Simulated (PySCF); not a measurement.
Gas-phase reaction: 4 H3SiOH + 2 SiF2 = (H2SiO)3 + HOF + 3 SiH3F

Computed with PySCF and rigid-rotor harmonic-oscillator thermochemistry at 1 bar. † marks an energy on the PBE0/def2-TZVP geometry and frequencies; other levels use their own. MP2 and CCSD(T) freeze the core. 6-31G* has spherical d functions here. All species are closed-shell singlets. B3LYP is the form with VWN-RPA correlation. H3SiOH, (H2SiO)3: computed as isolated molecules; such fragments, hydroxides, amides, oligomers or adducts are transient or little studied in the gas. MP2 isn't extrapolated to the basis-set limit; its ΔH°(298 K) is 21.5 kJ in def2-SVP and 32.1 kJ in def2-TZVPP. CCSD(T) isn't extrapolated to the basis-set limit. The harmonic model lacks anharmonicity and excited electronic states, which grow with temperature; levels with a mode under 35 cm⁻¹ are left out. Internal rotation in H3SiOH is treated as a harmonic vibration of one conformer, which makes the entropy rough. Soft modes under 120 cm⁻¹ make the harmonic entropy rough for (H2SiO)3.

```csv
level,"ΔE electronic, kJ","ΔH°(298 K), kJ","ΔS°(298 K), J/K","ΔG°(1200 K), kJ"
B3LYP/6-31G*,16,14,-242,306
B3LYP/def2-TZVP†,55,51,-252,356
CCSD(T)/def2-SVP†,29,25,-252,330
HF/6-31G*,-15,-15,-255,297
MP2/def2-SVP†,25,21,-252,326
MP2/def2-TZVPP†,36,32,-252,337
PBE/def2-SVP,44,40,-239,328
PBE0/def2-SVP†,24,21,-252,326
PBE0/def2-TZVP,31,28,-252,333
LDA/def2-TZVP†,23,20,-252,325
ωB97M-V/def2-TZVP†,45,41,-252,346
```
ΔH° is lowest at HF/6-31G* and highest at B3LYP/def2-TZVP†. No reference value is set beside these.
